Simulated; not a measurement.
Input (PBE/def2-TZVPD):

Input:
```yaml
crystal:
  periodic: [false, false, false]
  atoms:
    - {symbol: Cs, position_ang: [-0.00000000, -0.00000000, -0.33804873]}
    - {symbol: F, position_ang: [0.00000000, 0.00000000, 2.06585338]}
basis:
  gaussian:
    orbitals: def2-TZVPD
hamiltonian:
  xc: {name: PBE}
total_charge: -1
magnetization: {spin_polarized: true, initial_magnetization: 1}
```

Output:

```
WARN dft: RAYON_NUM_THREADS=1 ignored (pool sized by the plan → 1); use --threads N
Functional definition: PBE
integrals: 0.02 GiB planned
506 factors; their error is unknown
mean field: 0.19 GiB planned
mean field evaluation 1: about -2927.4662 eV, gradient 1.2e2 eV
mean field evaluation 2: about -2393.7095 eV, gradient 4.4e2 eV
mean field evaluation 4: about -2847.6867 eV, gradient 3.4e2 eV
mean field evaluation 8: about -3229.7673 eV, gradient 5.1e1 eV
mean field evaluation 16: about -3266.0262 eV, gradient 1.5e-5 eV
mean field evaluation 32: about -3265.5706 eV, gradient 1.8e-2 eV
mean field evaluation 64: about -3266.0262 eV, gradient 2.0e-5 eV
mean field -3266.02620319 eV, -120.0242491752 hartree, gradient 2.2e-5 eV, S^2 0.750037; 9 other end points of the search recorded, 0 dependent functions left out
reference -3266.02624769 eV, -120.0242508105 hartree; 10, 9 occupied and 62, 63 virtual orbitals, 506 factors
Total energy: -3266.02624769 eV, -120.0242508105 hartree
```
